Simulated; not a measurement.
The numbers below are computed, except where a source is named.
Th IV, 87 electrons, occupied as [Rn] 6d1 (not the ground configuration).

Level of theory: scalar-relativistic Kohn-Sham, BLYP, spin-polarised, spherical densities, finite nucleus; open shells are filled with parallel spins first (spin-orbit coupling, left out, can overturn this in heavy ions); Fermi nuclear charge, rms radius 5.7848 fm (a radial shooting solver on a logarithmic mesh with Libxc functionals).

Energy parts (hartree):
total: -26433.3042
kinetic: 30777.9296
electron-nucleus: -66556.8797
Hartree: 9799.4708
exchange-correlation: -453.8248

Orbitals (lengths in bohr, moments of r in powers of bohr; r(max) is where P^2 peaks):
orbital	occ.	eigenvalue (hartree)	r(max)	<r^2>	<r>	<r^4>
1s down	1	-4040.293	0.008453	0.0002786	0.01410	2.202e-07
1s up	1	-4040.293	0.008453	0.0002786	0.01410	2.202e-07
2s up	1	-749.9920	0.04996	0.004174	0.05923	0.00003047
2s down	1	-749.9913	0.04996	0.004174	0.05923	0.00003047
2p up	3	-628.2539	0.04243	0.003689	0.05486	0.00002714
2p down	3	-628.2533	0.04243	0.003689	0.05486	0.00002714
3s up	1	-188.5987	0.1412	0.02673	0.1528	0.001077
3s down	1	-188.5984	0.1412	0.02673	0.1528	0.001077
3p up	3	-154.5882	0.1434	0.02842	0.1565	0.001264
3p down	3	-154.5879	0.1434	0.02842	0.1565	0.001264
3d up	5	-123.9627	0.1171	0.02364	0.1422	0.0009739
3d down	5	-123.9622	0.1171	0.02364	0.1422	0.0009739
4s up	1	-48.02463	0.3150	0.1242	0.3318	0.02208
4s down	1	-48.02401	0.3150	0.1242	0.3318	0.02208
4p up	3	-36.89792	0.3355	0.1443	0.3565	0.03039
4p down	3	-36.89734	0.3355	0.1443	0.3565	0.03039
4d up	5	-25.32408	0.3390	0.1581	0.3707	0.03862
4d down	5	-25.32338	0.3390	0.1581	0.3707	0.03862
4f up	7	-12.93169	0.2962	0.1610	0.3702	0.04684
4f down	7	-12.93093	0.2962	0.1610	0.3702	0.04684
5s up	1	-11.22070	0.6597	0.5433	0.6973	0.4144
5s down	1	-11.21849	0.6597	0.5433	0.6973	0.4145
5p up	3	-7.82568	0.7324	0.6906	0.7846	0.6824
5p down	3	-7.82363	0.7324	0.6906	0.7846	0.6824
5d up	5	-4.16127	0.8340	0.9786	0.9284	1.452
5d down	5	-4.15937	0.8340	0.9780	0.9282	1.448
6s up	1	-2.50042	1.410	2.600	1.528	9.589
6s down	1	-2.49097	1.408	2.584	1.523	9.464
6p up	3	-1.66136	1.669	3.797	1.843	20.87
6p down	3	-1.64490	1.663	3.772	1.836	20.63
6d up	1	-0.84729	2.266	7.563	2.591	86.06
6d down	0	-0.82626	2.262	7.674	2.607	89.28

The highest occupied level is 6d up at -23.056 eV. The spin density at the nucleus is -10.50 e/bohr^3 (1s -0.02, 2s -0.39, 3s 0.00, 4s 0.32, 5s -0.09, 6s -10.32). The electron density at the nucleus is 5.73e+06 e/bohr^3 (large components only). Summed over all electrons, <r^2> = 55.91 bohr^2, which gives a Langevin (diamagnetic) susceptibility term of -44.3 x 10^-6 cm^3/mol. The density falls to 0.001 e/bohr^3 at r = 3.91 bohr.

Time and hardware: the run behind this took 0.3 s of wall time on one thread (processor not recorded).
